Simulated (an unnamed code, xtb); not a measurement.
One start relaxed at several levels (xtb for GFN2-xTB, else the unnamed code in def2-TZVP; the unnamed code runs restricted): Cl2H4O2Si2 (intended: SMILES O[Si@H](Cl)O[SiH2]Cl), force-field geometry of the drawing.

```xyz
10

O      0.2729    -0.2347     1.9166
Si     0.1454    -1.1233     0.4514
Cl     2.0010    -1.1748    -0.5291
O     -1.0874    -0.4584    -0.5573
Si    -0.6681     1.1790    -0.9045
Cl     0.3850     1.2701    -2.7131
H      0.9577    -0.7184     2.4434
H     -0.2272    -2.5073     0.7797
H     -1.9058     1.9587    -1.0511
H      0.1265     1.8091     0.1638
```
Charge 0, spin multiplicity 1.

Bonds are judged by distance (1.2 times the sum of covalent radii, 1.32 for bridging hydrogen, 1.5 where pieces are held stiffly; atoms across a flat four-ring of two O, N, S or halogen bridges, and doubly bridged s-block atoms, are not joined).

| level | first stationary point | lowering from it (kcal/mol) | final structure | point group | Cl–Si bonds (Å) | O–Si bonds (Å) | O–H bonds (Å) | lowest mode (cm⁻¹) | rough cost (core-s, shared machine) |
|---|---|---|---|---|---|---|---|---|---|
| GFN2-xTB | very flat minimum (lowest mode 7 cm⁻¹; its symmetry is not resolved) | 0.0 | same bonds | C1 | 1.997 to 2.004 | 1.609 to 1.620 | 0.953 | 7 | - |
| PBE | very flat minimum (lowest mode 2i cm⁻¹; its symmetry is not resolved) | 0.0 | same bonds | C1 | 2.061 to 2.068 | 1.634 to 1.648 | 0.969 | 2i | 500 |
| PBE0 | very flat minimum (lowest mode 0 cm⁻¹; its symmetry is not resolved) | 0.0 | same bonds | C1 | 2.046 to 2.051 | 1.615 to 1.629 | 0.958 | 0 | 1000 |

GFN2-xTB: Another start of this set ends 0.71 kcal/mol lower at this level (same bonds; that end against this one: another conformation, O–Si–O–Si torsions 27° against 65°; C1).
PBE: Another start of this set ends 1.08 kcal/mol lower at this level (same bonds; that end against this one: another conformation, Cl–Si–O–Si torsions 42/51° against 56/95°; C1).
PBE0: Another start of this set ends 0.98 kcal/mol lower at this level (same bonds; that end against this one: another conformation, Cl–Si–O–Si torsions 38/52° against 53/96°; C1).
